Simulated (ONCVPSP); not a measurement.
**Reading a pseudo-wave (Lr)**

Columns: radius, all-electron u(r) and pseudo u(r) of the 6p shell (level -37.73 eV) of lawrencium in the configuration [Xe] 4f14 5d10 5f14 6s2 6p6 7s2; PBE, scalar-relativistic, ONCV scheme, ONCVPSP 4.0.1.

| r (bohr) | all-electron | pseudo |
| --- | --- | --- |
| 0.103 | -0.2359 | 0.0099 |
| 0.205 | 0.3198 | 0.0395 |
| 0.308 | 0.0960 | 0.0901 |
| 0.410 | -0.3625 | 0.1607 |
| 0.513 | -0.5000 | 0.2514 |
| 0.615 | -0.3269 | 0.3571 |
| 0.718 | -0.0103 | 0.4738 |
| 0.820 | 0.3122 | 0.5913 |
| 0.923 | 0.5817 | 0.7027 |
| 1.025 | 0.7729 | 0.7972 |
| 1.128 | 0.8930 | 0.8695 |
| 1.230 | 0.9517 | 0.9137 |
| 1.332 | 0.9646 | 0.9298 |
| 1.435 | 0.9441 | 0.9192 |
| 1.538 | 0.9009 | 0.8863 |
| 1.640 | 0.8442 | 0.8370 |
| 1.743 | 0.7791 | 0.7764 |
| 1.845 | 0.7116 | 0.7109 |
| 1.948 | 0.6435 | 0.6434 |
| 2.050 | 0.5783 | 0.5783 |
| 2.153 | 0.5161 | 0.5160 |
| 2.255 | 0.4588 | 0.4587 |
| 2.358 | 0.4057 | 0.4056 |
| 2.460 | 0.3579 | 0.3579 |
| 2.562 | 0.3148 | 0.3148 |
| 2.665 | 0.2759 | 0.2758 |

How many radial nodes do the two functions have?

The all-electron 6p function has n − l − 1 = 4 (the table is too coarse to show those close to the nucleus); the pseudo-wave has 0, since the states of the same l below it are removed with the core.

At about which radius was the pseudo-wave matched?

2.05 bohr, where the columns begin to agree (steps of 0.10 bohr).

Is the pseudo-wave norm-conserving?

Yes: the ONCV scheme keeps the norm inside the radius equal to the all-electron one, which fixes the energy derivative of the logarithmic derivative at the level.

Time and hardware: the ONCVPSP run behind this took 5.7 s of wall time on one thread (processor not recorded).
